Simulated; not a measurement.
All-electron atom: Ca16+ in [He] 2s1.5 3d0.5 (fractional occupations, a model configuration).

Calculated with a radial shooting solver on a logarithmic mesh with Libxc functionals: Dirac Kohn-Sham, AM05, spin-unpolarised, spherical densities, finite nucleus; open shells fill j = l - 1/2 first; Fermi nuclear charge, rms radius 3.4776 fm.

Energy parts (Ry):
total: -917.90915
kinetic: 927.28875
electron-nucleus: -1903.13930
Hartree: 86.10419
exchange-correlation: -28.16279

Orbitals (lengths in bohr, moments of r in powers of bohr; r(max) is where P^2 peaks):
[
 {"orbital": "1s1/2", "occ.": "2", "eigenvalue (Ry)": "-353.8226", "r(max)": "0.05023", "small-component weight": "5.15e-03"},
 {"orbital": "2s1/2", "occ.": "1.5", "eigenvalue (Ry)": "-78.19364", "r(max)": "0.2772", "small-component weight": "1.13e-03"},
 {"orbital": "2p1/2", "occ.": "0", "eigenvalue (Ry)": "-75.23098", "r(max)": "0.2185", "small-component weight": "1.10e-03"},
 {"orbital": "2p3/2", "occ.": "0", "eigenvalue (Ry)": "-74.83637", "r(max)": "0.2201", "small-component weight": "1.10e-03"},
 {"orbital": "3s1/2", "occ.": "0", "eigenvalue (Ry)": "-32.57173", "r(max)": "0.7201", "small-component weight": "4.61e-04"},
 {"orbital": "3d3/2", "occ.": "0.5", "eigenvalue (Ry)": "-30.79928", "r(max)": "0.5194", "small-component weight": "4.41e-04"},
 {"orbital": "3d5/2", "occ.": "0", "eigenvalue (Ry)": "-30.76885", "r(max)": "0.5202", "small-component weight": "4.40e-04"},
 {"orbital": "4d3/2", "occ.": "0", "eigenvalue (Ry)": "-16.95855", "r(max)": "1.250", "small-component weight": "2.38e-04"},
 {"orbital": "4d5/2", "occ.": "0", "eigenvalue (Ry)": "-16.94611", "r(max)": "1.251", "small-component weight": "2.38e-04"},
 {"orbital": "4f5/2", "occ.": "0", "eigenvalue (Ry)": "-16.68297", "r(max)": "0.9573", "small-component weight": "2.32e-04"},
 {"orbital": "4f7/2", "occ.": "0", "eigenvalue (Ry)": "-16.67743", "r(max)": "0.9579", "small-component weight": "2.32e-04"}
]

The highest occupied level is 3d3/2 at -419.05 eV. The configuration is held as typed, so some empty levels lie below it. Summed over all electrons, <r^2> = 0.4103 bohr^2, which gives a Langevin (diamagnetic) susceptibility term of -0.325 x 10^-6 cm^3/mol. The electron density at the nucleus is 6121 e/bohr^3. The density falls to 0.001 e/bohr^3 at r = 1.35 bohr.

Cost: the run behind this needed 0.05 s of wall time on one thread (processor not recorded).
